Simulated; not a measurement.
Ru IX, 36 electrons, occupied as [Ar] 3d10 4s2 4p5 4d1 (not the ground configuration).

Method: scalar-relativistic Kohn-Sham, PBEsol, spin-polarised, spherical densities, finite nucleus; open shells are filled with parallel spins first (spin-orbit coupling, left out, can overturn this in heavy ions); Fermi nuclear charge, rms radius 4.4809 fm; computed with a radial shooting solver on a logarithmic mesh with Libxc functionals.

Energy parts (eV):
total: -122735.548
kinetic: 126931.764
electron-nucleus: -291149.255
Hartree: 44923.230
exchange-correlation: -3441.286

Orbitals (lengths in bohr, moments of r in powers of bohr; r(90%) holds 90 % of the orbital's charge):
orbital  occ.  eigenvalue (eV)     <r^2>  r(90%)
1s up       1        -22064.50  0.001511  0.0600
1s down     1        -22064.26  0.001511  0.0600
2s up       1        -3293.599   0.02503   0.225
2s down     1        -3293.195   0.02502   0.225
2p up       3        -2965.263   0.01969   0.207
2p down     3        -2964.842   0.01969   0.207
3s up       1        -692.8102    0.1851   0.593
3s down     1        -692.4034    0.1850   0.593
3p up       3        -584.9014    0.1880   0.606
3p down     3        -584.4421    0.1878   0.606
3d up       5        -411.4434    0.1748   0.608
3d down     5        -410.8924    0.1744   0.607
4s up       1        -204.2379     1.042    1.38
4s down     1        -201.5089     1.042    1.38
4p up       3        -171.7264     1.194    1.49
4p down     2        -168.9720     1.196    1.49
4d up       1        -122.3372     1.569    1.73
4d down     0        -119.6933     1.585    1.74

The highest occupied level is 4d up at -122.34 eV. The spin density at the nucleus is -1.937 e/bohr^3 (1s -0.674, 2s -0.315, 3s 0.186, 4s -1.133). Spin moment in Bohr magnetons: 2.

Time and hardware: the calculation behind this took 0.21 s of wall time on one thread (processor not recorded).
